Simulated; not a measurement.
Reactions of `BCBCC`.

Gas-phase electronic energies from the program, PBE0-D4/def2-TZVP geometries. CBS: MP2 limit from def2 TZ/QZ plus the TZ coupled-cluster correction, frozen cores. This one scheme is used for every species, atoms too. DFT in def2-TZVPP. B3LYP here is the variant with VWN-RPA as its local correlation; programs differ in this. Open shells (•) are unrestricted, without spin–orbit coupling. Spin–orbit coupling would lower the free atoms: a little for B, C. For Ga outer-core shells are correlated without core-valence functions, so the limit isn't a true one: a few kJ/mol of doubt a bond, and 10 to 20 or more in all where bonds break to atoms. Scalar relativity is left out up to krypton. One conformer a species, not always the lowest.

| reaction | ωB97M-V (kJ/mol) | B3LYP-D4 (kJ/mol) | HF/CBS(def2) (kJ/mol) | CCSD/CBS(def2) (kJ/mol) |
| --- | --- | --- | --- | --- |
| `BCBCC` → `BCBC` + `[CH2]` (triplet) | 429 | 418 | 281 | 416 |
| `BCBCC` + `[SiH3]S` → `CCBS[SiH3]` + `BC` | -69 | -73 | -68 | -70 |
| `BCBCC` + `[NH2][GaH2]` → `B[NH][GaH2]` + `CBCC` | -116 | -120 | -121 | -114 |
| `BCBCC` + H₂O → `BCBO` + `CC` | -143 | -146 | -154 | -138 |
| `BCBCC` + NH₃ → `CCBCN` + BH₃ | 113 | 110 | 98 | 112 |
| `BCBCC` + H–F → `BCBF` + `CC` | -152 | -155 | -173 | -146 |
| `BCBCC` + `CC(=O)O` → `BOC(C)=O` + `CBCC` | -90 | -94 | -102 | -91 |
| `BCBCC` + `[OH][Al]([F])[F]` → `C[O][Al]([F])[F]` + `BCBC` | 50 | 44 | 39 | 53 |
| `BCBCC` → 2 B• + 3 C• + 10 H• | 5729 | 5728 | 4462 | 5628 |

Give the CCSD(T)/CBS values in the same order. (An estimate is asked.)

The calculation gave: 427, -72, -114, -138, 114, -144, -91, 54, 5683 kJ/mol.

Largest T1 diagnostic: 0.015, for `BOC(C)=O`.

Wall times of runs on species here (2 to 15 atoms): PBE0-D4/def2-TZVPP single point (21 runs), 0.15 to 4.4 s each; PBE0-D4/def2-TZVP vibrational analysis (19 runs), 0.8 s to 3.3 min each. They ran on 2 to 4 threads of various AMD EPYC and Arm Neoverse processors (where recorded). Some hosts were shared with other jobs. The program was a development build.
